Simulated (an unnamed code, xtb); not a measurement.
## Ligand exchange: C4H9Cl + C3H10BN → C4H11N + C3H8BCl

Species: C4H9Cl (1-chlorobutane) `CCCCCl`, singlet; C3H10BN `CC(C)BN`, singlet; C4H11N (butylamine) `CCCCN`, singlet; C3H8BCl `CC(C)BCl`, singlet. The partners trade Cl for NH2: C–Cl and B–NH2 bonds give way to C–NH2 and B–Cl.

Shapes, held fixed at every level: PBE0-D4/def2-TZVP. Flexible molecules stand in one conformer, not always the lowest. Programs: unnamed code, xtb 6.7.1. Electronic energies: no zero-point or thermal term.

**Question.** Estimate ΔE of this reaction.

**Answer.** The highest level, CCSD(T)/CBS estimate, gives ΔE = +57.9 kJ/mol; the levels span +29.8 to +61.3. The column of differences is taken from that level and isn't an error. No measured value is set beside it here. The CBS estimate extrapolates MP2 from def2-TZVPP and def2-QZVPP and adds CCSD(T) − MP2 in the triple-zeta set, cores frozen. Core time is wall time times threads, on shared x86 and Arm servers, and rough.

```
               level                    kind  ΔE (kJ/mol)  less CCSD(T)/CBS estimate core time (sum over the molecules)
            GFN0-xTB          semi-empirical        +29.8                      -28.1                                  –
       HF/def2-TZVPP            Hartree–Fock        +57.0                       -0.9                                  –
r2SCAN-D4/def2-TZVPP                meta-GGA        +58.6                       +0.7                               99 s
  wB97X-V/def2-TZVPP  range-separated hybrid        +55.9                       -2.0                            3.2 min
   B2PLYP/def2-TZVPP           double hybrid        +61.3                       +3.4                            2.7 min
  CCSD(T)/def2-TZVPP   coupled cluster or CI        +55.9                       -2.0                              2.2 h
     CCSD/def2-TZVPP   coupled cluster or CI        +55.5                       -2.4                                  –
CCSD(T)/CBS estimate   coupled cluster or CI        +57.9                        0.0                              3.7 h
```

Timing: on 1 to 4 threads of various AMD EPYC, Arm Neoverse and Intel Xeon processors. For example: PBE0-D4/def2-TZVP vibrational analysis in the unnamed code (3 runs, 13 to 15 atoms), 2 to 3.7 min each on 4 threads. The times give a sense of scale. The hosts were shared, so the times are rough. The unnamed code was a development build.
